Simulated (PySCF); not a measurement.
**Spin-Hamiltonian simulation**

Molecule: SMILES C1=NC=C2N1C=CC=C2, C7H6N2.

Cartesian coordinates in Å; atom numbers follow the order of the lines, from 1:
```xyz
15

C     2.088    0.537    0.049
C     1.923   -0.881   -0.038
C     0.679   -1.430   -0.060
N    -0.422   -0.611    0.004
C    -1.758   -0.895    0.000
N    -2.483    0.200    0.078
C    -1.622    1.242    0.133
C    -0.308    0.785    0.090
C     0.991    1.351    0.112
H     3.093    0.961    0.066
H     2.792   -1.538   -0.088
H     0.483   -2.501   -0.125
H    -2.131   -1.917   -0.060
H    -1.959    2.276    0.202
H     1.088    2.436    0.179
```

- J: B3LYP/pcJ-1 (without the spin–dipole term)
- GIAO B97-2/pcSseg-1 shieldings
- structure optimised with PBE0-D3(BJ)/def2-SVP
- run in PySCF 2.14
- isolated molecule, one computed conformer, non-relativistic Hamiltonian

References, each an isolated molecule treated in the same way: TMS for ¹H (31.38 ppm).

Shifts (ppm): H10 6.65, H11 6.51, H12 7.79, H13 7.93, H14 7.58, H15 7.45.
Couplings (Hz): H10–H11: 7.2; H10–H12: 0.7; H10–H13: 0.3; H10–H14: 0.4; H10–H15: 10.2; H11–H12: 8.2; H11–H14: -0.2; H11–H15: 0.7; H12–H14: 1.2; H12–H15: 1.4; H13–H14: 0.4; H13–H15: 0.7; H14–H15: -0.4.

The 6-spin Hamiltonian (Zeeman plus full scalar coupling among like nuclei) was diagonalised exactly; lines are Lorentzian, 0.4 Hz wide, and the maxima above 3 % are listed with the tallest set to 100.

Q: Give the ¹H peak list of this spin system at 60 MHz.

A: 
Hz from δ = 0 (height): 476.1 (88), 475.8 (100), 473.4 (15), 472.2 (36), 470.9 (30), 469.1 (13), 467.8 (14), 465.8 (21), 465.0 (22), 464.6 (33), 463.2 (30), 462.0 (23), 458.9 (4), 458.0 (9), 457.1 (6), 455.3 (75), 454.8 (54), 454.3 (68), 454.1 (67), 452.9 (16), 452.4 (12), 452.2 (13), 451.8 (10), 450.9 (20), 450.2 (15), 446.6 (10), 446.0 (16), 445.4 (9), 443.2 (25), 442.9 (32), 442.2 (27), 441.5 (17), 441.2 (16), 440.9 (13), 439.4 (4), 438.8 (6), 438.2 (3), 408.8 (10), 407.5 (15), 401.7 (40), 400.4 (31), 397.2 (55), 393.9 (98), 390.9 (31), 390.0 (21), 389.5 (39), 388.0 (45), 382.4 (14), 380.9 (8)

Q: And at 700 MHz?

A: 
δ in ppm (height): 7.930 (89), 7.930 (100), 7.930 (89), 7.798 (18), 7.797 (21), 7.796 (30), 7.795 (30), 7.795 (22), 7.794 (18), 7.787 (18), 7.786 (21), 7.785 (31), 7.784 (31), 7.783 (22), 7.782 (19), 7.581 (62), 7.579 (61), 7.460 (12), 7.459 (24), 7.458 (27), 7.458 (27), 7.457 (27), 7.457 (27), 7.456 (24), 7.455 (12), 7.445 (12), 7.444 (25), 7.443 (28), 7.443 (28), 7.442 (28), 7.442 (27), 7.442 (24), 7.441 (12), 6.663 (21), 6.663 (24), 6.662 (21), 6.653 (25), 6.652 (27), 6.652 (25), 6.648 (20), 6.648 (23), 6.647 (20), 6.638 (23), 6.638 (26), 6.637 (23), 6.521 (30), 6.520 (30), 6.511 (28), 6.510 (47), 6.509 (31), 6.499 (27), 6.498 (26)

Q: Among coupled protons with different shifts, which pair is furthest from first order, and how does the field change that?

A: H10 and H11: Δν/J is about 1.2 at 60 MHz (strongly coupled) and 13.6 at 700 MHz (close to first order). J in Hz doesn't depend on the field, while Δν in Hz grows in proportion to it.

Unscaled 3J(H,H) at this level run about 10 % above measured values.

Wall-clock times with 15 atoms in the input: B97-2/pcSseg-1 NMR shielding, 21 s; B3LYP/pcJ-1 indirect spin-spin coupling, 46 s. They ran on one thread (processor not recorded). This isn't a like-for-like benchmark.
